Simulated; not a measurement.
All-electron atom: Lr55+ in [Kr] 4d10 4f2.

Calculated with a radial shooting solver on a logarithmic mesh with Libxc functionals: scalar-relativistic Kohn-Sham, PBE, spin-polarised, spherical densities, finite nucleus; open shells are filled with parallel spins first (spin-orbit coupling, left out, can overturn this in heavy ions); Fermi nuclear charge, rms radius 5.95 fm (estimated from 0.836 A^(1/3) + 0.57 fm).

Energy parts (Ry):
part                        energy
total                  -70640.8893
kinetic                 88809.0974
electron-nucleus      -173125.8687
Hartree                 14602.0369
exchange-correlation     -926.1549

Orbitals (lengths in bohr, moments of r in powers of bohr):
orbital  occ.  eigenvalue (Ry)       <r^4>      <r>
1s up       1        -11507.00   1.044e-07  0.01143
1s down     1        -11507.00   1.044e-07  0.01143
2s up       1        -2417.487  0.00001344  0.04790
2s down     1        -2417.475  0.00001343  0.04790
2p up       3        -1957.831  0.00001402  0.04633
2p down     3        -1957.819  0.00001402  0.04633
3s up       1        -781.0685   0.0004601   0.1234
3s down     1        -780.7577   0.0004596   0.1234
3p up       3        -655.8712   0.0005989   0.1300
3p down     3        -655.5226   0.0005981   0.1300
3d up       5        -567.1972   0.0004641   0.1189
3d down     5        -566.9253   0.0004632   0.1188
4s up       1        -341.7001    0.007290   0.2531
4s down     1        -341.2642    0.007302   0.2532
4p up       3        -297.6953    0.009963   0.2722
4p down     3        -297.3095    0.009984   0.2723
4d up       5        -262.8031     0.01068   0.2731
4d down     5        -262.4145     0.01071   0.2733
4f up       2        -232.5450    0.007947   0.2511
4f down     0        -232.0553    0.007984   0.2513

The highest occupied level is 4f up at -3163.9 eV. Summed over all electrons, <r^2> = 1.984 bohr^2, which gives a Langevin (diamagnetic) susceptibility term of -1.57 x 10^-6 cm^3/mol. The electron density at the nucleus is 1.779e+07 e/bohr^3 (large components only). The spin density at the nucleus is -89.7 e/bohr^3 (1s 0.2, 2s -23.4, 3s -236.3, 4s 169.8).

Time and hardware: the calculation behind this took 0.22 s on one thread (processor not recorded).
